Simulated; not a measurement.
## Ligand exchange: HBr + SiHBr3 → H2 + SiBr4

Species: HBr (hydrogen bromide), singlet; SiHBr3 `Br[SiH](Br)Br`, singlet; H2 (hydrogen), singlet; SiBr4 `Br[Si](Br)(Br)Br`, singlet. The partners trade Br for H: H–Br and Si–H bonds give way to H–H and Si–Br.

Shapes, held fixed at every level: PBE0-D4/def2-TZVP. Programs: an electronic-structure code. The zero-point and thermal change to 298 K, harmonic and unscaled (PBE0-D4/def2-TZVP), is -4.4 kJ/mol.

```
               level                    kind  ΔH(298 K) (kJ/mol)  less CCSD(T)/def2-TZVPP core time (sum over the molecules)
    SPW92/def2-TZVPP                     LDA               -65.9                     -4.0                               10 s
   PBE-D4/def2-TZVPP                     GGA               -72.4                    -10.5                               19 s
r2SCAN-D4/def2-TZVPP                meta-GGA               -71.5                     -9.6                               36 s
  PBE0-D4/def2-TZVPP           global hybrid               -69.3                     -7.4                               36 s
  wB97X-V/def2-TZVPP  range-separated hybrid               -64.1                     -2.2                               71 s
    CCSD(T)/def2-SVP   coupled cluster or CI               -47.5                    +14.4                               45 s
  CCSD(T)/def2-TZVPP   coupled cluster or CI               -61.9                      0.0                            5.9 min
```

The highest level, CCSD(T)/def2-TZVPP, gives ΔH(298 K) = -61.9 kJ/mol; the levels span -72.4 to -47.5. The column of differences is taken from that level and isn't an error. No measured value is set beside it here. Relativity is left out for Br. Outer-core shells of Br are correlated in most correlated rows, in sets that cover them unevenly. Core time is wall time times threads, on shared x86 and Arm servers, and rough.

Timing: 32 timed runs behind this (inputs of 2 to 5 atoms) took 0.05 to 90 s of wall time each (median 1.3 s), on 2 to 4 threads of AMD EPYC 7R13 or Intel Xeon Platinum 8488C (where recorded), plus one NVIDIA H100 GPU for 3 of the runs. For example: PBE-D4/def2-TZVPP single point (4 runs), 0.1 to 5.5 s each on 2 to 4 threads; PBE0-D4/def2-TZVP vibrational analysis (4 runs), 0.15 to 90 s each on 2 to 4 threads, plus one NVIDIA H100 GPU for one of the runs. The times give a sense of scale, and aren't a controlled comparison. Some hosts and some GPUs were shared, and the program was a development build.
